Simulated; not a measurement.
CH5ClNNbO (`[CH3][Nb](=[NH])([OH])[Cl]`). Total charge 0; spin multiplicity 1. Correlated methods include outer-core shells of Nb, which these sets cover unevenly. Nb takes the def2 core potential.

```xyz
10

C    -0.3779    0.4931   -1.3513
Nb   -0.0987   -0.2640    0.6352
N     0.9296   -1.6395    0.3794
O     0.9012    1.0343    1.5946
Cl   -2.1628   -0.8617    1.4911
H     0.5719    0.7178   -1.8418
H    -0.8976   -0.2643   -1.9476
H    -0.9910    1.4013   -1.3199
H     1.5435   -2.4375    0.3180
H     0.5817    1.8204    2.0424
```

Problem. Give the diagnostics of a CCSD(T)/def2-TZVPP run (frozen core). (An estimate is asked.)

Solution. The program gave: T1 = 0.0200, largest single amplitude 0.045, largest double 0.041, (T) share of the correlation energy 5.0 %, 12 CCSD cycles. The RHF solution is stable towards an unrestricted one. T1 lies over the customary mark of 0.02 for closed shells; compounds of d metals often pass it without a breakdown.
